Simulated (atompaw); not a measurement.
## PBE PAW (atompaw) dataset for Po (Z = 84), scalar-relativistic all-electron reference.

- Element: Po
- Generator: atompaw 4.2.0.5
- Type: PAW
- Functional: PBE
- Relativity: scalar-relativistic
- Frozen core: [Kr] 4d10 4f14
- Valence charge: 24
- Reference configuration: 5s2 5p6 5d10 6s2 6p4
- Partial waves: 5s (bound): rc 1.15 bohr; 6s (bound): rc 1.65 bohr; 5p (bound): rc 1.25 bohr; 6p (bound): rc 1.65 bohr; 5d (bound): rc 1.65 bohr; 5d channel at -0.1 Ry: rc 1.65 bohr
- Local potential: troulliermartins scheme with l = 3 at 0 Ry, radius 1.65 bohr
- Core correction: smooth core density matched at 1.60 bohr
- Augmentation charge: besselshape compensation charge, radius 1.45 bohr; PAW radius 1.65 bohr; waves and projectors: custom rrkj gramschmidtortho

Question: Is a potential produced?

Answer: No. atompaw 4.2.0.5 stopped with "atompaw: The overlap operator has at least one negative eigenvalue!": the overlap operator built from these waves and projectors is not positive definite.

Timing: the atompaw run behind this lasted 12 s of wall time on one thread (processor not recorded).
